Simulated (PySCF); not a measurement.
Positional isomers: styrene silyl+mercapto. Isolated molecules, 0 K electronic values unless said otherwise. One relaxed conformer stands for each flexible species; it need not be the lowest. Strings in code marks are SMILES.

Quantity: electronic energy of isomers of C8H10SSi relative to `C=C(S)c1cccc([SiH3])c1` (C–C–S–H torsion 11°, S–C–C–C torsion 39°), in kcal/mol.

A: `C=Cc1cc([SiH3])ccc1S` (C–C–C–C torsion 34°, C–C–S–H torsion 38°)
B: `C=C(S)c1ccc([SiH3])cc1` (C–C–S–H torsion -11°, S–C–C–C torsion -38°)
C: `C=Cc1c([SiH3])cccc1S` (C–C–C–C torsion -133°, C–C–S–H torsion 16°)

Rank these by electronic energy of isomers of C8H10SSi relative to `C=C(S)c1cccc([SiH3])c1` (C–C–S–H torsion 11°, S–C–C–C torsion 39°) (lowest first), as ωB97X-D3(BJ)/def2-TZVP // B3LYP-D3(BJ)/def2-SVP (PySCF) gives it.

B (0.00 kcal/mol), A (0.62 kcal/mol), C (2.51 kcal/mol)
